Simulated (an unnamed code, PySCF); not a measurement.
CH5F2GeNO (SMILES C[O][Ge]([NH2])([F])[F]), singlet, geometry from GFN2-xTB. Base run: CASSCF(4,5)/STO-3G in PySCF.

The PySCF input:
```python
from pyscf import gto, scf, mcscf
import numpy

mol = gto.M(
    atom='''
C    -2.31738173   -0.51081539   -0.84745858
O    -1.29467727    0.41421520   -0.49135864
Ge    0.27786205    0.06776249    0.07851875
N     1.33946345   -0.94365479   -0.95583615
F     0.87218338    1.64088214    0.42982359
F     0.23969894   -0.72394855    1.61100082
H    -1.98696096   -1.18484901   -1.63905071
H    -2.63261943   -1.09913738    0.01503449
H    -3.15338299    0.09115650   -1.20398983
H     2.15698092   -1.32138294   -0.49710570
H     1.60292067   -0.54983507   -1.84843409
''',
    basis='sto-3g',
    verbose=4,
)

mf = scf.RHF(mol)
mf.kernel()
mc = mcscf.CASSCF(mf, 5, 4)
mc.fix_spin_(ss=0.0)
mc.kernel()
occ = numpy.linalg.eigvalsh(mc.fcisolver.make_rdm1(mc.ci, mc.ncas, mc.nelecas))[::-1]
ss = mc.fcisolver.spin_square(mc.ci, mc.ncas, mc.nelecas)[0]
print('natural occupations', occ.round(4), ' <S^2>', round(ss, 4))
```

Programs used: unnamed code, PySCF; a row that names a program was run with it.

The base run was repeated with changes; each row names its change, and settings that it needs were set with it.

| change | ΔE vs base (mEh) | natural occupations | <S^2> of the state |
|---|---|---|---|
| base | 0.000 | 1.98 1.97 0.03 0.02 0.00 | 0.00 |
| active space = 2 electrons, 4 orbitals | (withheld) | (withheld) | 0.00 |
| correction = SC-NEVPT2 | -165.2 | 1.98 1.97 0.03 0.02 0.00 | 0.00 |
| state_average = 2 states | (withheld) | - | - |
| start = MP2 natural orbitals | (withheld) | 1.98 1.97 0.03 0.02 0.00 | 0.00 |
| fix_spin_ = off | 0.000 | 1.98 1.97 0.03 0.02 0.00 | 0.00 |
| code = unnamed | 0.019 | - | - |
| conv_tol = 1e-5 | 0.081 | 1.98 1.97 0.03 0.02 0.00 | 0.00 |
| solver = newton | 0.000 | 1.98 1.97 0.03 0.02 0.00 | 0.00 |
| active space = 6 electrons, 7 orbitals | -13.287 | 1.98 1.97 1.97 0.04 0.02 0.02 0.00 | 0.00 |
| code = unnamed; correction = SC-NEVPT2, all electrons | -165.2 | - | - |

### Question
Some entries are withheld; supply them.

### Answer

- active space = 2 electrons, 4 orbitals, ΔE vs base (mEh): 17.826
- active space = 2 electrons, 4 orbitals, natural occupations: 1.97 0.03 0.00 0.00
- state_average = 2 states, ΔE vs base (mEh): 25.161
- start = MP2 natural orbitals, ΔE vs base (mEh): -2.315

Active orbitals are taken around the Fermi level unless the row says otherwise; CASSCF can end in different local minima, and two programs can end on different orbitals. State-averaged rows give the lowest state.
